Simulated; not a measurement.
Values are calculated unless marked as measured or tabulated.
Task: These are the eigenvalues of the occupied orbitals of an atom or ion with whole-number occupations (eV). Code: a radial shooting solver on a logarithmic mesh with Libxc functionals. Model: scalar-relativistic Kohn-Sham, LDA (Slater exchange, Perdew-Wang correlation), spin-polarised, spherical densities, point nucleus.

1s up: -188816.7
1s down: -188816.7
2s up: -38280.18
2s down: -38280.14
2p up: -28726.86
2p down: -28726.82
3s up: -10224.86
3s down: -10224.83
3p up: -7679.097
3p down: -7679.070
3d up: -6148.996
3d down: -6148.961
4s up: -2903.149
4s down: -2903.107
4p up: -2081.555
4p down: -2081.512
4d up: -1499.632
4d down: -1499.585
4f up: -954.6603
4f down: -954.6151
5s up: -747.2203
5s down: -747.1369
5p up: -474.5391
5p down: -474.4535
5d up: -263.6738
5d down: -263.5742
6s up: -135.6154
6s down: -135.3138
5f up: -70.8312
5f down: -70.6657
6p up: -64.0840
6p down: -63.5413
7s up: -14.8697
6d up: -13.6771
6d down: -12.8094
7d up: -0.7837

Which element is it, and in what charge state? The configuration may be excited. Open shells, if any, are filled with parallel spins first.

Result: Z = 111, roentgenium, charge 0: Rg in [Rn] 5f14 6d9 7s1 7d1. The list shows which subshells hold electrons but not how many an open one holds; the 1s level, -6938.9 hartree, gives Z - s = 117.8 by -(Z - s)^2/2, which with screening and relativity narrows Z to a few neighbours, and the depths of the outer levels then fix element, charge and occupations together.

The run behind this needed 0.33 s of wall time on one thread (processor not recorded).
